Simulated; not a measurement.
Cost and result for the atomization energy of C₂H₅FNSi (`C=C[Si](N)F`) radical (10 atoms, 9 bonds).

Z-matrix (Å, degrees):
```
C
C 1 1.333
H 1 1.087 2 122.1
H 1 1.086 2 121.4 3 179.2
Si 2 1.854 1 122.3 3 175.2
H 2 1.088 1 119.0 3 1.0
F 5 1.609 2 109.8 1 122.3
N 5 1.717 2 111.7 1 6.3
H 8 1.009 5 117.9 2 137.2
H 8 1.008 5 120.1 2 -82.1
```

The species carries charge 0 and has multiplicity 2. Geometry: relaxed with PBE0-D4/def2-TZVP. It is one conformer, not always the lowest. Program: an electronic-structure code. Hardware: A = 2 threads of an AMD EPYC 7R13 on a shared host; B = 2 threads of an AMD EPYC 7R13 on a shared host and a share of an NVIDIA H100 80 GB. Times are those of one run each, without the atoms' runs, and a repeat can differ threefold. Electronic energies, without spin–orbit coupling; frozen cores. CCSD(T)/CBS adds CCSD(T) − MP2 in def2-TZVPP to the MP2 limit, and its time is that of the two runs behind it. T1 = 0.020; ⟨S²⟩ of the reference is 0.81. B3LYP takes the VWN-RPA correlation (the form of Gaussian; ORCA's B3LYP/G).

CCSD(T)/CBS is a level of theory with its own doubt, some kJ/mol a heavy atom from the limit and from the frozen cores, so smaller differences don't rank the functionals.

```csv
level,functions,wall time
PBE-D4/def2-TZVPP (with forces) [A],236,4.5 s
PBE0-D4/def2-TZVPP [A],236,7 s
B3LYP-D4/def2-TZVPP (with forces) [A],236,8 s
r2SCAN-D4/def2-TZVPP (with forces) [A],236,9.5 s
B2PLYP/def2-TZVPP [A],236,11 s
MP2/def2-QZVPP [B],448,14 s
ωB97X-V/def2-TZVPP [A],236,16 s
CCSD(T)/def2-TZVPP [B],236,16 s
ωB97M-V/def2-TZVPP (with forces) [A],236,19 s
CCSD(T)/CBS(def2),–,30 s
```

**Question.** What atomization energy does each give, and how far from CCSD(T)/CBS? (Best estimate.)

**Answer.** Computed: 
| level | atomization (kJ/mol) | difference from CCSD(T)/CBS | per bond |
| --- | --- | --- | --- |
| PBE-D4/def2-TZVPP (with forces) [A] | 3999.8 | 98.4 | 10.9 |
| PBE0-D4/def2-TZVPP [A] | 3912.4 | 11.0 | 1.2 |
| B3LYP-D4/def2-TZVPP (with forces) [A] | 3913.8 | 12.4 | 1.4 |
| r2SCAN-D4/def2-TZVPP (with forces) [A] | 3916.3 | 14.9 | 1.7 |
| B2PLYP/def2-TZVPP [A] | 3868.6 | -32.8 | -3.6 |
| MP2/def2-QZVPP [B] | 3929.4 | 28.0 | 3.1 |
| ωB97X-V/def2-TZVPP [A] | 3908.1 | 6.7 | 0.7 |
| CCSD(T)/def2-TZVPP [B] | 3784.9 | -116.5 | -12.9 |
| ωB97M-V/def2-TZVPP (with forces) [A] | 3909.4 | 8.0 | 0.9 |
| CCSD(T)/CBS(def2) | 3901.4 | 0.0 | 0.0 |

In def2-TZVPP, CCSD(T) changes the Hartree–Fock value by +962.3 kJ/mol (the triples alone add +61.8 kJ/mol) and MP2 changes it by +1036.2 kJ/mol; breaking electron pairs costs correlation energy, which Hartree–Fock lacks. The D4 term adds +33.4 kJ/mol with B3LYP and +17.4 kJ/mol with PBE0; it sums over pairs of atoms, weighted by their polarisabilities, and B3LYP, whose exchange is more repulsive, gets the larger term. From PBE to PBE0 (25 % exact exchange), in def2-TZVPP and without D4, the atomization energy moves by −84.1 kJ/mol: exact exchange takes away binding that semilocal exchange gives to molecules.
